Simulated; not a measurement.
Ag V, 43 electrons, occupied as [Ar] 3d10 4s2 4p5 4d7 5s1 (not the ground configuration).

Method: scalar-relativistic Kohn-Sham, LDA (Slater exchange, Perdew-Wang correlation), spin-polarised, spherical densities, finite nucleus; open shells are filled with parallel spins first (spin-orbit coupling, left out, can overturn this in heavy ions); Fermi nuclear charge, rms radius 4.5454 fm; computed with a radial shooting solver on a logarithmic mesh with Libxc functionals.

Energy parts (eV):
| part | energy |
|---|---|
| total | -144332.990 |
| kinetic | 149910.716 |
| electron-nucleus | -346242.824 |
| Hartree | 55858.708 |
| exchange-correlation | -3859.591 |

Orbitals (lengths in bohr, moments of r in powers of bohr; r(max) is where P^2 peaks):
| orbital | occ. | eigenvalue (eV) | r(max) |
|---|---|---|---|
| 1s up | 1 | -25366.55 | 0.02018 |
| 1s down | 1 | -25366.20 | 0.02018 |
| 2s up | 1 | -3794.200 | 0.1141 |
| 2s down | 1 | -3793.270 | 0.1141 |
| 2p up | 3 | -3412.751 | 0.09115 |
| 2p down | 3 | -3411.902 | 0.09115 |
| 3s up | 1 | -750.0774 | 0.3329 |
| 3s down | 1 | -749.2220 | 0.3330 |
| 3p up | 3 | -624.7880 | 0.3259 |
| 3p down | 3 | -623.8620 | 0.3260 |
| 3d up | 5 | -426.6228 | 0.2732 |
| 3d down | 5 | -425.5296 | 0.2733 |
| 4s up | 1 | -160.0873 | 0.8158 |
| 4s down | 1 | -156.1828 | 0.8144 |
| 4p up | 3 | -122.6019 | 0.8644 |
| 4p down | 2 | -118.6971 | 0.8634 |
| 4d up | 5 | -67.4514 | 0.9786 |
| 4d down | 2 | -63.7189 | 0.9799 |
| 5s up | 1 | -46.8910 | 1.943 |
| 5s down | 0 | -44.5064 | 1.963 |
| 5p up | 0 | -37.3296 | 2.187 |
| 5p down | 0 | -35.2855 | 2.225 |
| 5d up | 0 | -24.1048 | 2.831 |
| 5d down | 0 | -22.8053 | 2.937 |
| 4f up | 0 | -21.3844 | 1.954 |
| 6s up | 0 | -21.1344 | 3.990 |
| 6s down | 0 | -20.4920 | 4.094 |
| 4f down | 0 | -19.2844 | 2.202 |

The highest occupied level is 5s up at -46.891 eV. Spin moment in Bohr magnetons: 5. The density falls to 0.001 e/bohr^3 at r = 3.29 bohr.

Cost: the run behind this needed 0.19 s on one thread (processor not recorded).
